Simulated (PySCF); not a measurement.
**SMILES C=CCCCCO, C6H12O**

Molfile (atoms numbered from 1):
```
C6H12O
     RDKit          3D

 19 18  0  0  0  0  0  0  0  0999 V2000
   -3.1380    0.4795    1.1074 C   0  0  0  0  0  0  0  0  0  0  0  0
   -2.2852   -0.3464    0.4998 C   0  0  0  0  0  0  0  0  0  0  0  0
   -1.5871   -0.0823   -0.7974 C   0  0  0  0  0  0  0  0  0  0  0  0
   -0.0616   -0.0993   -0.6775 C   0  0  0  0  0  0  0  0  0  0  0  0
    0.4988    1.0120    0.1983 C   0  0  0  0  0  0  0  0  0  0  0  0
    2.0168    1.0061    0.2949 C   0  0  0  0  0  0  0  0  0  0  0  0
    2.5349   -0.1549    0.8904 O   0  0  0  0  0  0  0  0  0  0  0  0
   -3.6124    0.2180    2.0569 H   0  0  0  0  0  0  0  0  0  0  0  0
   -3.3971    1.4507    0.6729 H   0  0  0  0  0  0  0  0  0  0  0  0
   -2.0524   -1.3078    0.9774 H   0  0  0  0  0  0  0  0  0  0  0  0
   -1.8907   -0.8511   -1.5301 H   0  0  0  0  0  0  0  0  0  0  0  0
   -1.9184    0.8874   -1.2060 H   0  0  0  0  0  0  0  0  0  0  0  0
    0.2486   -1.0780   -0.2675 H   0  0  0  0  0  0  0  0  0  0  0  0
    0.3786   -0.0338   -1.6884 H   0  0  0  0  0  0  0  0  0  0  0  0
    0.0760    0.9309    1.2134 H   0  0  0  0  0  0  0  0  0  0  0  0
    0.1744    1.9906   -0.1979 H   0  0  0  0  0  0  0  0  0  0  0  0
    2.4548    1.1749   -0.7114 H   0  0  0  0  0  0  0  0  0  0  0  0
    2.3481    1.8473    0.9238 H   0  0  0  0  0  0  0  0  0  0  0  0
    2.3602   -0.8964    0.3030 H   0  0  0  0  0  0  0  0  0  0  0  0
  1  2  2  0
  2  3  1  0
  3  4  1  0
  4  5  1  0
  5  6  1  0
  6  7  1  0
  1  8  1  0
  1  9  1  0
  2 10  1  0
  3 11  1  0
  3 12  1  0
  4 13  1  0
  4 14  1  0
  5 15  1  0
  5 16  1  0
  6 17  1  0
  6 18  1  0
  7 19  1  0
M  END
```

Theory: PySCF 2.14.0, quadratic response CAM-B3LYP/aug-cc-pVDZ first hyperpolarisability, Taylor convention, gas phase. Geometry: PBE0-D3(BJ)/def2-SVP.

Give the tensor of the static β(0;0,0) in the axes of these coordinates.

In au, Taylor convention; rows are the first index (the induced dipole):
|  | xx | yy | zz | xy | xz | yz |
| --- | --- | --- | --- | --- | --- | --- |
| x | +66.2 | +15.9 | +11.7 | -1.8 | -5.4 | -3.5 |
| y | -1.8 | -33.1 | -12.4 | +15.9 | -3.5 | +15.5 |
| z | -5.4 | +15.5 | +27.4 | -3.5 | +11.7 | -12.4 |

Norm of βᵢ = ⅓ Σⱼ (βᵢⱼⱼ + βⱼᵢⱼ + βⱼⱼᵢ): 111.5 au, hyper-Rayleigh value 42.2 au.

The PySCF run behind this (19 atoms in its input) needed 2.4 min (wall time) on one thread of Intel Xeon at 2.5 GHz, with a peak memory of 1.1 GiB. The host was shared, so the time is rough.
